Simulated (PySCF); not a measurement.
Species: 2-ethoxyethyl acetate, C₆H₁₂O₃.
Cartesian coordinates in Å at the PBE0-D3(BJ)/def2-SVP level; atoms count from 1:
```
atom  x, y, z in Å
C1    -3.3720    0.9659   -0.0160
C2    -2.6691   -0.3683   -0.1759
O3    -1.5643   -0.2975   -1.0431
C4    -0.3739    0.1560   -0.4652
C5     0.4514   -1.0174    0.0424
O6     1.6063   -0.5696    0.7414
C7     2.6869   -0.2707    0.0019
C8     3.8236    0.2048    0.8587
O9     2.7159   -0.3607   -1.1966
H10   -2.7250    1.7109    0.4726
H11   -4.2788    0.8569    0.5984
H12   -3.6633    1.3615   -1.0002
H13   -2.3706   -0.7665    0.8144
H14   -3.3573   -1.1071   -0.6163
H15    0.1980    0.6919   -1.2384
H16   -0.5529    0.8625    0.3674
H17   -0.1249   -1.6088    0.7678
H18    0.7425   -1.6595   -0.8012
H19    3.7283   -0.1511    1.8915
H20    4.7721   -0.1228    0.4155
H21    3.8197    1.3057    0.8664
```

All values: PBE0/pcSseg-1 (PySCF, non-relativistic), on one gas-phase PBE0-D3(BJ)/def2-SVP geometry that isn't relaxed in the solvent. The solvent is an IEF-PCM continuum (van der Waals radii × 1.2). The model holds no explicit solvent molecules, cavitation or dispersion.

| run | E − E(gas) (kcal/mol) | HOMO (eV) | HOMO–LUMO gap (eV) | dipole (D) |
| --- | --- | --- | --- | --- |
| gas | 0.00 | -7.43 | 7.73 | 3.02 |
| P | -2.81 | -7.40 | 7.70 | 3.36 |
| Q | -7.04 | -7.42 | 7.67 | 4.00 |

Q: The runs were made in acetonitrile and cyclohexane. Which run belongs to which solvent?

A: P = cyclohexane, Q = acetonitrile. The dielectric constants are 2.017 (cyclohexane), 35.69 (acetonitrile), and the energy falls further as ε rises. In this model the ground state sees the solvent through ε alone.

Q: How constant is the ratio of the lowering to (ε − 1)/(2ε + 1)?

A: 
```json
{"solvent": "cyclohexane", "(ε − 1)/(2ε + 1)": "0.202", "E − E(gas) (kcal/mol)": "-2.81", "ratio (kcal/mol)": "-13.9", "polarisation term (kcal/mol)": "-2.95"}
{"solvent": "acetonitrile", "(ε − 1)/(2ε + 1)": "0.479", "E − E(gas) (kcal/mol)": "-7.04", "ratio (kcal/mol)": "-14.7", "polarisation term (kcal/mol)": "-8.09"}
```

The ratio changes by +5.8 % in size from cyclohexane to acetonitrile. The polarisation term is half the interaction of the solute with the induced surface charges.

Run times: 3 timed runs behind this (PBE0/pcSseg-1 NMR shielding; inputs of 21 atoms) needed 36 s to 2 min of wall time each, on one thread (processor not recorded).
